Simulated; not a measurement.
Input:

Input:
```yaml
crystal:
  periodic: [false, false, false]
  atoms:
    - {symbol: C, position_ang: [-1.20748795, -0.05475739, -0.02997572]}
    - {symbol: Si, position_ang: [0.58530938, 0.02654272, 0.01453023]}
    - {symbol: H, position_ang: [-1.82230395, 0.83895675, -0.07707614]}
    - {symbol: H, position_ang: [-1.74051796, -1.00052426, -0.01137043]}
    - {symbol: H, position_ang: [1.36330731, -1.21371511, 0.07790906]}
    - {symbol: H, position_ang: [1.25011096, 1.33222888, -0.01303131]}
basis:
  gaussian:
    orbitals: def2-TZVPD
hamiltonian:
  xc: {name: wB97M-V}
total_charge: 1
magnetization: {spin_polarized: true, initial_magnetization: 1}
output: {forces: true}
```

Q: Predict the final energy.

A: -329.59232 Eh (wB97M-V/def2-TZVPD). The basis has 116 functions.
